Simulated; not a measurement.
Reactions of `CC[N](C)[Ge]([CH3])([F])[O]C`.

Gas-phase electronic energies from the program, PBE0-D4/def2-TZVP geometries. CCSD(T)/CBS is the MP2 limit (def2-TZVPP, def2-QZVPP) plus CCSD(T) − MP2 in def2-TZVPP, frozen cores. This one scheme is used for every species, atoms too. Functionals use def2-TZVPP. Open shells (•) are unrestricted, without spin–orbit coupling. Spin–orbit coupling would lower the free atoms: a little for C, F, O; clearly for Ge. Bonds to Ge are less sure, by a few kJ/mol each and by 10 to 20 or more in all where they break to atoms, as the def2 sets lack core-valence functions. Scalar relativity is left out up to krypton. One conformer a species, not always the lowest.

```csv
reaction,CCSD(T)/CBS(def2) (kJ/mol)
`CC[N](C)[Ge]([CH3])([F])[O]C` + CH₃OH → `CC[N](C)[Ge]([CH3])([O]C)[O]C` + H–F,26
`CC[N](C)[Ge]([CH3])([F])[O]C` → 5 C• + F• + Ge• + 14 H• + N• + O•,8834
`CC[N](C)[Ge]([CH3])([F])[O]C` + H₂S → `C[O][Ge]([CH3])([F])[SH]` + ethylmethylamine,-36
`CC[N](C)[Ge]([CH3])([F])[O]C` → `CCN(C)C` + `C[O][Ge][F]`,?
`CC[N](C)[Ge]([CH3])([F])[O]C` + propene → `C=C[CH2][Ge]([CH3])([F])[O]C` + ethylmethylamine,?
`CC[N](C)[Ge]([CH3])([F])[O]C` + NH₃ → `C[O][Ge]([CH3])([NH2])[F]` + ethylmethylamine,-2
```

Problem. Fill in the missing values. (Best estimate.)

Solution. The program gave: `CC[N](C)[Ge]([CH3])([F])[O]C` → `CCN(C)C` + `C[O][Ge][F]`: +116.1 kJ/mol; `CC[N](C)[Ge]([CH3])([F])[O]C` + propene → `C=C[CH2][Ge]([CH3])([F])[O]C` + ethylmethylamine: +22.1 kJ/mol.

Largest T1 diagnostic: 0.015, for `C[O][Ge][F]`.

Wall-clock times of runs on species here (2 to 27 atoms): PBE0-D4/def2-TZVPP single point (13 runs), 0.15 to 13 s each on 2 to 6 threads, plus one NVIDIA H100 GPU for 5 of the runs; PBE0-D4/def2-TZVP vibrational analysis (8 runs), 1.2 s to 3.3 min each on 2 to 4 threads, plus one NVIDIA H100 GPU for one of the runs. The processor was AMD EPYC 7R13 (where recorded). Some hosts and some GPUs were shared, and the program was a development build.
